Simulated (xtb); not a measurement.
CH3O2 (SMILES O=C[OH2+]), charge +1, singlet, from a rough starting geometry.

Here is a job for xtb.
```
$ xtb mol.xyz --gfn 2 --chrg 1 --opt vtight --json

# file mol.xyz
6

O      1.07237305     1.16162622     0.13444875
C      0.78319325     0.07047648     0.08878656
O     -0.74667212    -0.34007058    -0.03419162
H      1.25424190    -0.96368173     0.15364885
H     -1.23439360     0.01705450     0.63825317
H     -1.06732413    -0.01085409    -0.91663861
```

### Question
Give the total energy at the end of the optimisation at the level GFN2-xTB in xtb.

### Answer
-11.2666 Eh

### Question
What HOMO-LUMO gap does GFN2-xTB give?

### Answer
5.31 eV
